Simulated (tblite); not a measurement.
All values are computed: GFN2-xTB (tblite) harmonic vibrations without scaling, gas phase. Against measured fundamentals such values can be off by several per cent, at times by over 20. One conformer each. Thermal functions are those of the rigid rotor and harmonic oscillator, without mixing of conformers.

Question: Order these by their heat capacity Cp at 298.15 K, highest first (cal/(mol K)).
A. `CCc1scpc1C`
B. `N#Cc1cccc2scnc12`
C. `C[n+]1c[nH]cc1CF`
D. `C(CCC)N`
E. `C=CC[C@@H](C#N)OC`

Answer: A (35.4), B (34.8), E (34.3), C (30.0), D (25.7).

```csv
SMILES,atoms,mass (u),symmetry number,modes under 300 cm⁻¹,ZPE (kcal/mol),S translation (cal/(mol K)),S rotation,S vibration,S,Cp
CCc1scpc1C,17,144.02,1,7,83.4,40.8,29.3,25.1,95.3,35.4
N#Cc1cccc2scnc12,15,160.01,1,4,61.5,41.1,30.2,20.1,91.4,34.8
C=CC[C@@H](C#N)OC,17,111.07,1,7,85.4,40.1,28.8,27.6,96.4,34.3
C[n+]1c[nH]cc1CF,16,115.07,1,5,80.6,40.2,28.0,18.0,86.2,30.0
CCCCN,16,73.09,1,4,92.7,38.8,26.1,15.4,80.2,25.7
```

Entropies and Cp are for 298.15 K and 1 bar.

Timing: 3 of the runs behind this (GFN2-xTB harmonic vibrations; inputs of 15 to 17 atoms) took 0.38 to 0.65 s of wall time each, on one thread of various Arm Neoverse and Intel Xeon processors. The hosts were shared with other jobs.
